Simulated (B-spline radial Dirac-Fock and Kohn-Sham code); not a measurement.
# How the binding energies of Pu²⁰⁺ add up

System: the Pu²⁰⁺ ion, [Xe] 4f14 5d6; nuclear rms radius 5.8948 fm (A = 244).

Input of the calculation (task.json; shells as n, l, electrons):

```json
{"items": [{
  "Z": 94,
  "q": 20,
  "cfg": [[1, 0, 2], [2, 0, 2], [2, 1, 6], [3, 0, 2], [3, 1, 6], [3, 2, 10], [4, 0, 2], [4, 1, 6], [4, 2, 10], [4, 3, 14], [5, 0, 2], [5, 1, 6], [5, 2, 6]],
  "A": 244,
  "rrms": 5.8948,
  "do": ["binding"]
}]}
```

Command: `python xray_run.py task.json out`

Level of theory: multi-electron Dirac-Fock with separately optimised hole states, Breit and Lamb-shift corrections added in first order; a B-spline atomic structure program. Correlation energy is missing from these numbers. Energies are counted from the vacuum level.

All terms are in eV, carry their sign (relaxation lowers the binding energy) and add up to the binding energy; ⟨r⟩ is the mean radius of the orbital in the initial state.

```csv
subshell,−ε (Koopmans),relaxation,Gaunt,retardation,QED,binding energy,⟨r⟩ (bohr)
K,123128.9,-96.32,-573.12,55.60,-276.70,122238.4,0.013
L1,23734.2,-53.77,-70.57,5.53,-46.42,23568.9,0.055
L2,22893.9,-59.72,-118.70,11.15,-4.11,22722.5,0.044
L3,18627.8,-53.26,-74.45,17.93,-6.17,18511.8,0.055
M1,6442.5,-26.72,-14.22,1.13,-10.92,6391.8,0.142
M2,6060.7,-28.33,-23.81,1.83,-1.30,6009.1,0.134
M3,5061.5,-24.87,-14.49,3.67,-1.67,5024.2,0.152
M4,4462.9,-28.58,-10.71,1.07,0.74,4425.4,0.131
M5,4264.0,-27.43,-7.57,1.16,0.25,4230.4,0.137
N1,2022.3,-8.65,-3.45,0.29,-2.94,2007.6,0.308
N2,1847.7,-8.84,-5.78,0.44,-0.29,1833.2,0.306
N3,1579.7,-7.22,-3.23,0.92,-0.40,1569.8,0.341
N4,1301.2,-7.63,-1.94,0.17,0.22,1292.0,0.337
N5,1251.8,-7.14,-1.18,0.20,0.10,1243.8,0.348
N6,885.6,-7.96,-0.12,-0.07,0.20,877.6,0.334
N7,872.6,-7.71,0.23,-0.06,0.15,865.2,0.339
O1,773.5,-1.38,-0.93,0.08,-0.80,770.5,0.626
O2,698.6,-1.34,-1.47,0.11,-0.07,695.8,0.644
O3,627.3,-1.02,-0.81,0.25,-0.10,625.6,0.706
"O4,5",508.9,-0.83,-0.30,0.05,0.04,507.8,0.772
```

For the deepest level, K (1s), the Breit terms make up -0.423 % of the binding energy, QED -0.226 % and orbital relaxation -0.079 %.

Spin-orbit splittings: 2p 4210.7 eV, 3p 984.9 eV, 3d 194.9 eV, 4p 263.4 eV, 4d 48.28 eV, 4f 12.46 eV, 5p 70.22 eV.

Going to the tabulated ground configuration of the next ion removes an electron from O4,5 (5d), computed at 507.8 eV. NIST lists 503 ± 4 eV as the ionisation energy of this species (theoretical), -4.82 eV from the computed value. Where a p, d or f shell is open in either ion the computed value averages over both j values and all terms, while the table refers to the lowest levels; that difference holds spin-orbit splitting (largest in heavy or highly charged ions), term energies where several electrons share open shells, and correlation, and it can reach 10 % or more.
